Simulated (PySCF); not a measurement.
**Excitation energy of U by level of theory**

U [Rn] 5f3 6d1 7s2 (high-spin determinant) → U [Rn] 5f3 6d3 (high-spin determinant), as a difference of total energies. Computed with PySCF 2.14 in cc-pVDZ-X2C, with scalar relativity by spin-free X2C-1e. Correlated levels: valence: [Xe] 4f14 5d10 frozen; valence and next inner shell: [Kr] 4d10 4f14 frozen. The calculations carry no spin-orbit coupling.

| method | excitation energy (cm⁻¹) |
| --- | --- |
| UHF | 18904 |
| LDA | 23428 |
| PBE | 21539 |
| PBE0 | 20733 |
| r2SCAN | 19334 |
| MP2 (valence) | 24413 |
| SCS-MP2 (valence) | 26634 |
| MP2 (valence and next inner shell) | 25756 |
| SCS-MP2 (valence and next inner shell) | 27684 |

A first-order spin-orbit estimate (lowest level to lowest level, LS coupling) adds 0.042 eV.

One determinant can mix LS terms or lose the atom's symmetry, so its energy needn't be that of a pure term.
